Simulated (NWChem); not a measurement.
Species: C$_{2}$H$_{9}$AlO; SMILES of its parts CO.[CH3][AlH2]

```xyz
13

Al     0.6973    -0.7847    -0.1598
H      1.0968    -0.3999    -1.6730
H      1.9135    -0.9432     0.8846
C     -0.9546    -1.8256     0.1107
H     -1.2589    -1.8696     1.1699
H     -0.8078    -2.8684    -0.2217
H     -1.8109    -1.4372    -0.4675
C     -0.4998     2.0062    -0.2915
O      0.2088     1.0584     0.4997
H     -0.8547     2.8345     0.3386
H     -1.3658     1.4826    -0.7144
H      0.1256     2.3861    -1.1136
H      0.9536     1.4647     0.9612
```
Atoms are numbered in this order, from 1.

Program: NWChem. Pople sets run with spherical d functions. Coordinates come from a PBE0/def2-SVP optimisation. Total energies compare along this basis series because the functional is fixed.

| level | basis functions | energy (Ha) | highest occupied level (eV) | orbital gap (eV) | dipole (D) |
|---|---|---|---|---|---|
| PBE0/STO-3G | 33 | -394.0835 | -4.36 | 10.45 | 4.84 |
| PBE0/3-21G | 58 | -396.7870 | -6.94 | 7.63 | 5.20 |
| PBE0/6-31G* | 78 | -398.9476 | -6.96 | 7.34 | 4.92 |
| PBE0/6-31+G* | 94 | -398.9553 | -7.13 | 6.61 | 4.91 |
| PBE0/6-311G** | 134 | -399.0239 | -7.13 | (withheld) | 4.93 |
| PBE0/6-311++G** | 159 | -399.0271 | -7.18 | 6.49 | 4.83 |

Fill in the missing entries.


- PBE0/6-311G**, orbital gap (eV): 7.04
